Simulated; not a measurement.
Program: an electronic-structure code.

Input file:

```yaml
crystal:
  periodic: [false, false, false]
  atoms:
    - { symbol: Sn, position_ang: [0.347079, -0.017457, 0.03178] }
    - { symbol: O, position_ang: [0.780946, -0.125065, 2.00891] }
    - { symbol: H, position_ang: [-0.042686, -0.171019, 2.535005] }
    - { symbol: H, position_ang: [1.919383, 0.052537, -0.676978] }
    - { symbol: H, position_ang: [-0.583476, 1.417645, -0.290696] }
    - { symbol: H, position_ang: [-0.531546, -1.438042, -0.45752] }
basis:
  gaussian: { orbitals: def2-SVP }
hamiltonian:
  xc: blyp
  dispersion: d4
neb:
  order_check: false
  images: 1
  f_tol: 0.03
  max_iterations: 8
  climbing: false
  final_atoms:
    - { symbol: Sn, position: [0.20649346, 0.68341297, -0.81992858] }
    - { symbol: O, position: [1.27306679, 0.00491561, 1.34815451] }
    - { symbol: H, position: [0.48509745, 0.141837, 1.91638106] }
    - { symbol: H, position: [1.30975027, -0.96914214, 1.24305505] }
    - { symbol: H, position: [-1.19535125, 0.95869499, 0.32097325] }
    - { symbol: H, position: [-0.18935673, -1.10111943, -0.85813429] }
  initial_path: idpp
```

Command:

```bash
$ dft run input.yaml --threads 1 --pin off --max-ram 2048MiB --backend cpu --events-out ev --progress --plain --runs-dir out
```

What does the program answer?

The program refused the input.

```
Error: 6 input errors — fix all and re-run
  1. invalid value for `neb.final_atoms`: atom 0 takes position alone, and under basis.gaussian position_ang alone
  2. invalid value for `neb.final_atoms`: atom 1 takes position alone, and under basis.gaussian position_ang alone
  3. invalid value for `neb.final_atoms`: atom 2 takes position alone, and under basis.gaussian position_ang alone
  4. invalid value for `neb.final_atoms`: atom 3 takes position alone, and under basis.gaussian position_ang alone
  5. invalid value for `neb.final_atoms`: atom 4 takes position alone, and under basis.gaussian position_ang alone
  6. invalid value for `neb.final_atoms`: atom 5 takes position alone, and under basis.gaussian position_ang alone
```

Cost: the BLYP-D4/def2-SVP path search behind this (6 atoms in its input) lasted 0.02 s of wall time on one thread of Arm Neoverse V2. The host was shared, so the time is rough. The program was a development build.
